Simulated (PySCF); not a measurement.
# Assigning NMR signals

Bonds (- single, = double, # triple, : aromatic): F1-C2 1.328 Å, C2:C3 1.380 Å, C3:C4 1.380 Å, C4-F5 1.328 Å, C4:C6 1.385 Å, C6-F7 1.324 Å, C6:C8 1.387 Å, C8-F9 1.321 Å, C8:C10 1.387 Å, C10-F11 1.324 Å, C10:C2 1.385 Å. C3 carries H12.

Theoretical values (PySCF 2.14.0 with density-fitted response routines): structure optimised with PBE0-D3(BJ)/def2-TZVP, shielding tensors at B97-2/pcSseg-2 (GIAO). One computed conformer, equivalent nuclei averaged, non-relativistic Hamiltonian, no solvent.

Referencing at the same level of theory: TMS for 13C (σ = 185.38 ppm).

Assign these signals to the numbered atoms. 13C{1H} NMR (computed): δ 156.0 (C), 152.2 (C), 146.7 (C), 105.1 (CH).

Answers


```tsv
δ (ppm)	atoms	environment	reason
156.0	C2/C4	aromatic carbon bearing fluorine	σ withdrawal by the attached heteroatom moves it downfield of the ring CH carbons
152.2	C8	aromatic carbon bearing fluorine	–
146.7	C6/C10	aromatic carbon bearing fluorine	–
105.1	C3	aromatic CH	–
```

Splittings by 19F in the carbon and heteronuclear signals aren't shown, as no couplings were computed. Shifts are as computed. Against solution values, carbons near 30 ppm lie about +3 ppm off and those near 130 ppm about +7 ppm. Of 1211 compounds with measured shifts, 218 miss one by over three times the rms of a fit or turn the order of signals round; such compounds aren't used in these exercises.

Time and hardware: the B97-2/pcSseg-2 NMR shielding run behind this (12 atoms in its input) took 2.7 min (wall time) on 2 threads of Intel Xeon at 2.5 GHz, with a peak memory of 2.8 GiB. The host was shared with other jobs, which can slow a run.
